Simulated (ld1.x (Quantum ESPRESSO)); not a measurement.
**Plane-wave convergence, RRKJ potential for Cm**

curium, norm-conserving RRKJ (Kleinman–Bylander form), made with ld1.x (Quantum ESPRESSO) 7.5 (PBE, scalar-relativistic). Core [Xe] 4f14 5d10, reference 5f7 6s2 6p6 6d1 7s1 7p0 (charge +1). Waves: 6s (bound): rc 2.30 bohr; 6d (bound): rc 3.10 bohr; 5f (bound): rc 1.50 bohr; 6p (bound): rc 1.90 bohr. Local part: the p channel. Core correction: none. rho0 = 0.01.

Occupied shells without a wave of their own: 7s. They enter only through the test configuration that unscreens the potential.

The pseudo-atom Hamiltonian at the reference potential is diagonalised in spherical Bessel functions j_l(qr) that vanish at 20 bohr, with q² up to the cutoff. All-electron valence levels (Ry): 6s -4.5927, 7s -0.7267, 6d -0.5755, 5f -0.9712, 6p -2.3797, 7p -0.4027.

Q: How do the lowest levels (Ry) of each channel move with the cutoff, and are there ghosts?

A:

```
cutoff (Ry)     s #1     s #2     s #3     d #1     f #1     p #1     p #2  Σ f·Δε (mRy)
          8  -4.1323  -0.6947  -0.2129  -0.5636  -0.0810  -2.2910  -0.3945        7754.1
         12  -4.3300  -0.7091  -0.2157  -0.5752  -0.0819  -2.3005  -0.3976        7269.8
         18  -4.5335  -0.7382  -0.2224  -0.5755  -0.0828  -2.3404  -0.4004        6587.3
         25  -4.5847  -0.7494  -0.2251  -0.5755  -0.0840  -2.3728  -0.4040        6270.9
         35  -4.5927  -0.7519  -0.2258  -0.5755  -0.0910  -2.3767  -0.4048        6180.2
         50  -4.5927  -0.7521  -0.2258  -0.5755  -0.4781  -2.3788  -0.4049        3457.0
         60  -4.5927  -0.7521  -0.2259  -0.5755  -0.7767  -2.3795  -0.4050        1362.6
         80  -4.5927  -0.7522  -0.2259  -0.5755  -0.9632  -2.3796  -0.4050          56.8
        100  -4.5927  -0.7522  -0.2259  -0.5755  -0.9710  -2.3797  -0.4050           2.0
        120  -4.5927  -0.7522  -0.2259  -0.5755  -0.9711  -2.3797  -0.4050           1.0
        160  -4.5927  -0.7522  -0.2259  -0.5755  -0.9712  -2.3797  -0.4050           0.1
        400  -4.5927  -0.7522  -0.2259  -0.5755  -0.9712  -2.3797  -0.4050           0.0
```

Result: no extra level below or beside the all-electron valence levels (s, d, f, p tested); 10 mRy is reached at 90 Ry and 1 mRy at 120 Ry.

The potential misses its own reference levels by up to 0.3 eV. Its largest configuration-test error is -596 meV.

The run behind this needed 4.3 s of wall time on one thread (processor not recorded).
